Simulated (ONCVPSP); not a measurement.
# protactinium, ONCV: configuration errors across variants

| Quantity | Value |
| --- | --- |
| Element | protactinium |
| Generator | ONCVPSP 4.0.1 |
| Type | optimised norm-conserving Vanderbilt (ONCV) |
| Functional | PBEsol |
| Relativity | scalar-relativistic |
| Frozen core | [Xe] 4f14 5d10 |
| Valence charge | 13 |
| Reference configuration | 5f1.5 6s2 6p6 6d1.5 7s2 |
| Partial waves | 6s+7s: rc 2.40 bohr, ncon 5, nbas 10, qcut 4 1/bohr, 2 projectors; 6p: rc 1.80 bohr, ncon 4, nbas 7, qcut 3.8 1/bohr, 2 projectors, debl 1.5 Ha; 6d: rc 2.75 bohr, ncon 5, nbas 9, qcut 3.8 1/bohr, 2 projectors, debl 3.2 Ha; 5f: rc 1.95 bohr, ncon 4, nbas 9, qcut 7.7 1/bohr, 2 projectors, debl 3.4 Ha |
| Local potential | polynomial inside 1.70 bohr (lpopt 5, dvloc0 6 Ha) |
| Core correction | none |

All-electron excitation energies from the reference (eV): (1) 5f2 6s2 6p6 6d1 7s2 -0.256; (2) 5f2 6s2 6p6 6d1 7s1 6.373; (3) 5f2 6s2 6p6 6d1 7s0 18.185; (4) 5f2 6s2 6p6 6d0 7s2 7p1 1.376.

A true bound ghost makes a file unfit for plane-wave use even where its test errors are small: the radial tests pick states by their node count and pass the ghost by.

Errors AE − PS in meV (a dash: test not solved or not reliable):

```tsv
change	(1)	(2)	(3)	(4)	bound ghosts	GHOST(+) flags above zero
base	+4.3	+9.6	+13	+16	s	s
d: qcut 2.2	+2.2	+7.9	+12	+11	s	s
d: qcut 2.9	+3.6	+9.0	+12	+14	s	s
d: qcut 3.9	+4.3	+9.5	+13	+16	s	s
d: qcut 4.4	+3.9	+9.3	+13	+15	s	s
d: qcut 5	+3.3	+8.8	+12	+13	s	s
d: qcut 5.6	+2.8	+8.5	+12	+12	s	s
```

(1) Give the same row for: d: qcut 3.5.

Results:

(1) +4.4, +9.6, +13, +16; bound ghosts: s; GHOST(+) flags above zero: s.

Timing: 8 timed runs behind this took 8.4 to 11 s of wall time each (median 9.3 s), on one thread (processor not recorded).
